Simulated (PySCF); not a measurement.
Intended: I2Pb, charge +1, doublet, at a GFN2-xTB geometry (such geometries of metal compounds can be far from the true shape) (a state made from the parent by changing its charge; the spin is typed, not shown lowest) (core potentials on I, Pb), SCAN/def2-SV(P) run with PySCF.

Input for PySCF:
```python
from pyscf import gto, scf, dft

mol = gto.Mole()
mol.atom = '''
    Pb   -0.010840   -0.009326    1.230509
    I     0.875263   -1.530239   -0.955918
    I    -0.858491    1.544667   -0.947889
'''
mol.basis = 'def2-sv(p)'
mol.charge = 1
mol.spin = 1
mol.verbose = 3
mol.build()

mf = dft.UKS(mol)
mf.xc = 'scan'
mf.kernel()
```

Output, abridged:

```
WARN: ECP not specified. The basis set def2-sv(p) include an ECP. Recommended ECP: def2-SV(P).

Traceback (most recent call last):
  File "input.py", line 17, in <module>
  File "<string>", line 2, in kernel
  File "site-packages/pyscf/scf/hf.py", line 2099, in scf
  File "site-packages/pyscf/scf/hf.py", line 176, in kernel
  File "site-packages/pyscf/scf/uhf.py", line 381, in get_occ
RuntimeError: Failed to assign mo_occ. nelec (94, 93) > Nmo (78)
```

**Question.** What went wrong, and how is it mended?

**Answer.** The core potential that belongs to the basis was left out. The run stops with an error: `RuntimeError: Failed to assign mo_occ. nelec (94, 93) > Nmo (78)`. Mend: add ecp for I, Pb.
```diff
 mol.basis = 'def2-sv(p)'
+mol.ecp = {'I': 'def2-sv(p)', 'Pb': 'def2-sv(p)'}
 mol.charge = 1
```
The mended run converges to -788.35455 Eh.
